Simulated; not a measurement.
`[CH3][GeH2][C]#N`, relaxed with RKS PBE-D4/def2-SVP in the Gaussian-basis code of the program from a rough embedded geometry. The force threshold is 0.03 eV/Å; the program also tests the step.

Total charge 0; spin multiplicity 1.

Start:

```xyz
9

C     0.217   -0.889   -0.854
Ge   -0.092    0.028    0.773
C    -0.201    1.853    0.382
N    -0.345    3.065    0.124
H    -0.608   -0.770   -1.589
H     0.285   -2.045   -0.661
H     1.148   -0.584   -1.343
H     1.053   -0.191    1.727
H    -1.456   -0.468    1.440
```

```tsv
step	energy (eV)	largest force (eV/Å)	largest move (Å)
1	-60139.7823	7.309	0.000
2	-60140.2266	0.751	0.093
3	-60140.2496	0.141	0.023
4	-60140.2516	0.035	0.038
5	-60140.2518	0.005	0.006
```

End:

```xyz
9

C     0.217   -0.949   -0.896
Ge   -0.105   -0.008    0.790
C    -0.245    1.887    0.396
N    -0.326    3.027    0.128
H    -0.619   -0.764   -1.597
H     0.298   -2.037   -0.708
H     1.158   -0.590   -1.355
H     1.066   -0.155    1.790
H    -1.444   -0.410    1.453
```

Run time 11 s (2 threads of a server CPU on a shared host); peak host memory 0.15 GiB.
